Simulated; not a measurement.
The numbers below are computed, except where a source is named.
Ionisation of Am, [Rn] 5f7 7s2, to Am+, [Rn] 5f7 7s1, under several functionals. Dirac Kohn-Sham, spin-unpolarised, spherical densities, point nucleus; open shells are shared between the two j in proportion to 2j + 1; a radial shooting solver on a logarithmic mesh with Libxc functionals.

functional,E(Am) (hartree),Exc (hartree),IE (eV),-e(HOMO) (eV),<r> HOMO (bohr),IE error (eV)
"LDA (Slater exchange, Perdew-Zunger correlation)",-30505.8128,-493.3323,6.664,2.103,1.408,+0.691
"LDA (Slater exchange, VWN5 correlation)",-30505.8383,-493.3583,6.657,2.109,1.408,+0.683
XLYP,-30523.7154,-511.3717,6.402,1.745,1.413,+0.428
exchange-only LDA,-30495.6413,-483.0526,5.780,0.919,1.427,-0.194
PBE,-30520.9178,-508.5633,6.413,1.944,1.407,+0.439
PBEsol,-30513.5649,-501.1449,6.441,1.971,1.407,+0.467
HCTH/407,-30536.2945,-524.4163,6.352,2.412,1.378,+0.378

NIST Atomic Spectra Database: 5.974 eV (measured). Closest: exchange-only LDA. The Delta-SCF values span 0.88 eV, the total energies 40.65 hartree. The highest occupied level is 5f7/2. Spin polarisation and multiplet splitting are left out, so open shells lie too high by an amount that depends on their filling. Sharing an open shell by 2j + 1 raises it above the true ground level by a part of the spin-orbit splitting, which enters the differences from NIST.

Beside tabulated values, note that spin-unpolarised runs miss the spin-polarisation part of the exchange energy of open shells.

Timing: 14 timed runs behind this took 0.18 to 0.23 s of wall time each (median 0.19 s), on one thread (processor not recorded).
